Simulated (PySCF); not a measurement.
Isomers of C6H10NOPS, mass 175.022 u with the commonest isotopes. Theory: PBE0/pcSseg-1 in PySCF (dipole) on a GFN2-xTB geometry, gas phase. One conformer each, none proved a minimum here; rigid rotors.

**Question.** Order these by rotational constant B, smallest first.
A. `[CH3:1][S:2][c:3]1[cH:4][o:5][c:6]([N:7]([CH3:8])[CH3:9])[p:10]1` with C1–S2–C3–C4 179°
B. `[CH3:1][O:2][c:3]1[p:4][cH:5][c:6]([N:7]([CH3:8])[CH3:9])[s:10]1` with C1–O2–C3–P4 1°
C. `[N:1]#[C:2][CH2:3][P:4]1(=[O:5])[CH2:6][CH2:7][S:8][CH2:9][CH2:10]1` with C2–C3–P4–O5 180°, C3–P4–C6–C7 -172°, P4–C6–C7–S8 69°, C6–C7–S8–C9 -67°, C7–S8–C9–C10 67°

**Answer.** A (558.0 MHz), B (618.6 MHz), C (758.6 MHz).

**Question.** Order these by out-of-plane moment Σ m c² = (Ia + Ib − Ic)/2, smallest first.
A. `[CH3:1][O:2][c:3]1[p:4][cH:5][c:6]([N:7]([CH3:8])[CH3:9])[s:10]1` with C1–O2–C3–P4 1°
B. `[N:1]#[C:2][CH2:3][P:4]1(=[O:5])[CH2:6][CH2:7][S:8][CH2:9][CH2:10]1` with C2–C3–P4–O5 180°, C3–P4–C6–C7 -172°, P4–C6–C7–S8 69°, C6–C7–S8–C9 -67°, C7–S8–C9–C10 67°
C. `[CH3:1][S:2][c:3]1[cH:4][o:5][c:6]([N:7]([CH3:8])[CH3:9])[p:10]1` with C1–S2–C3–C4 179°

**Answer.** C (5.54 u·Å²), A (5.94 u·Å²), B (127.59 u·Å²).

**Question.** Order these by radius of gyration √(Σ m r²/M), smallest first.
A. `[CH3:1][S:2][c:3]1[cH:4][o:5][c:6]([N:7]([CH3:8])[CH3:9])[p:10]1` with C1–S2–C3–C4 179°
B. `[N:1]#[C:2][CH2:3][P:4]1(=[O:5])[CH2:6][CH2:7][S:8][CH2:9][CH2:10]1` with C2–C3–P4–O5 180°, C3–P4–C6–C7 -172°, P4–C6–C7–S8 69°, C6–C7–S8–C9 -67°, C7–S8–C9–C10 67°
C. `[CH3:1][O:2][c:3]1[p:4][cH:5][c:6]([N:7]([CH3:8])[CH3:9])[s:10]1` with C1–O2–C3–P4 1°

**Answer.** B (2.240 Å), C (2.422 Å), A (2.505 Å).

```tsv
SMILES	point group	Ia (u·Å²)	Ib (u·Å²)	Ic (u·Å²)	κ	μa (D)	μb (D)	μc (D)
COc1pcc(N(C)C)s1	C1	215.55	816.96	1020.63	-0.87	2.01	0.41	0.31
N#CCP1(=O)CCSCC1	Cs	339.66	666.17	750.65	-0.79	0.17	1.01	0.00
CSc1coc(N(C)C)p1	C1	198.20	905.70	1092.82	-0.91	2.90	0.59	0.30
```

Run times: 3 timed runs behind this (PBE0/pcSseg-1 NMR shielding; inputs of 20 atoms) took 44 s to 2.3 min of wall time each, on one thread of Arm Neoverse V2 or Intel Xeon Gold 6455B (where recorded). Some hosts were shared, so the times are rough.
